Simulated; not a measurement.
Values are calculated unless marked as measured or tabulated.
All-electron atom: Fr26+ in [Kr] 4d10 4f14 5f1 (not the ground configuration).

Code: a radial shooting solver on a logarithmic mesh with Libxc functionals. Model: Dirac Kohn-Sham, LDA (Slater exchange, Perdew-Wang correlation), spin-unpolarised, spherical densities, finite nucleus; open shells fill j = l - 1/2 first; Fermi nuclear charge, rms radius 5.6951 fm.

Energy parts (eV):
total: -653254.23
kinetic: 778300.77
electron-nucleus: -1624242.38
Hartree: 203387.37
exchange-correlation: -10699.99

Orbitals (lengths in bohr, moments of r in powers of bohr; <r^-3> diverges for s and p1/2):
orbital,occ.,eigenvalue (eV),<r^-3>
1s1/2,2,-101749.1,-
2s1/2,2,-19174.20,-
2p1/2,2,-18502.57,-
2p3/2,4,-15593.77,28890
3s1/2,2,-5240.231,-
3p1/2,2,-4931.875,-
3p3/2,4,-4270.068,7012
3d3/2,4,-3765.697,1243
3d5/2,6,-3627.277,986.0
4s1/2,2,-1766.670,-
4p1/2,2,-1629.098,-
4p3/2,4,-1458.035,1832
4d3/2,4,-1233.872,303.0
4d5/2,6,-1201.435,235.1
4f5/2,6,-907.3967,57.00
4f7/2,8,-899.1002,53.84
5f5/2,1,-500.1569,16.93
5f7/2,0,-497.6587,16.14

The highest occupied level is 5f5/2 at -500.16 eV. The density falls to 0.001 e/bohr^3 at r = 1.70 bohr. The electron density at the nucleus is 4.061e+06 e/bohr^3.

Timing: the calculation behind this took 0.12 s on one thread (processor not recorded).
